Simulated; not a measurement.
`CO[SiH2]OC` + H₂ → `CO[SiH3]` + CH₃OH at 500 K and 1 bar (hydrogenolysis of the Si–O bond).

Computed with an electronic-structure code on PBE0-D4/def2-TZVP structures; ΔE is electronic, products minus reactants. CCSD(T)/CBS adds triple-zeta CCSD(T) − MP2 to the extrapolated MP2 energy (def2 sets, frozen cores). This one scheme is used for every species. One conformer a species, not always the lowest.

```json
{"species": "`CO[SiH2]OC`", "CCSD(T)/CBS energy (Eh)": "-520.40828", "H − E (kJ/mol)": "319.7", "S (J/(mol·K))": "433.2"}
{"species": "H₂", "CCSD(T)/CBS energy (Eh)": "-1.17544", "H − E (kJ/mol)": "41.0", "S (J/(mol·K))": "145.5"}
{"species": "`CO[SiH3]`", "CCSD(T)/CBS energy (Eh)": "-405.93001", "H − E (kJ/mol)": "211.0", "S (J/(mol·K))": "345.4"}
{"species": "CH₃OH", "CCSD(T)/CBS energy (Eh)": "-115.61712", "H − E (kJ/mol)": "157.0", "S (J/(mol·K))": "265.4"}
```

H − E and S are ideal-gas, rigid-rotor, harmonic terms from PBE0-D4/def2-TZVP, for one conformer and one mirror image of each species. For small species the MP2-based limit differs from directly extrapolated CCSD(T) by up to some mEh (0.8 for H₂); such offsets cancel only in part. 1 Eh = 2625.50 kJ/mol, R = 8.31446 J/(mol·K).

Q: By hand: ΔE, ΔH, ΔS and ΔG.

A: ΔE = (-405.93001) + (-115.61712) − (-520.40828) − (-1.17544) = 0.03659 Eh = 96.1 kJ/mol. Δ(H − E) = 211.0 + 157.0 − 319.7 − 41.0 = 7.3, so ΔH = 103.4 kJ/mol. ΔS = 345.4 + 265.4 − 433.2 − 145.5 = 32.1 J/(mol·K). ΔG = 103.4 − 500 × (32.1)/1000 = 87.4 kJ/mol.

Q: By hand: the equilibrium constant, and the temperature at which ΔG would vanish if ΔH and ΔS stayed fixed.

A: log₁₀ K = −ΔG/(RT ln 10) = -9.1. ΔG = 0 at ΔH/ΔS = 3221 K, far beyond where these terms or the molecules hold.

ΔH outweighs TΔS. A doubt of 5 kJ/mol in ΔE shifts log₁₀ K by 0.5 here. Other conformers and mirror images would add mixing entropy, several J/(mol·K) or more a flexible species. Modes under 60 cm⁻¹, often nearly free rotors, make the harmonic entropy too high. These are equilibria of isolated gas molecules and say nothing of rates. Largest T1 diagnostic: 0.011 (customary marks: 0.02 for closed shells, 0.045 for open ones).

Wall-clock times of runs on species here (2 to 13 atoms): PBE0-D4/def2-TZVP relaxation (4 runs), 0.15 to 53 s each; PBE0-D4/def2-TZVP vibrational analysis (4 runs), 0.15 s to 3.4 min each. They ran on 2 to 4 threads of Intel Xeon Platinum 8259CL (where recorded). Some hosts were shared, so the times are rough. The program was a development build.
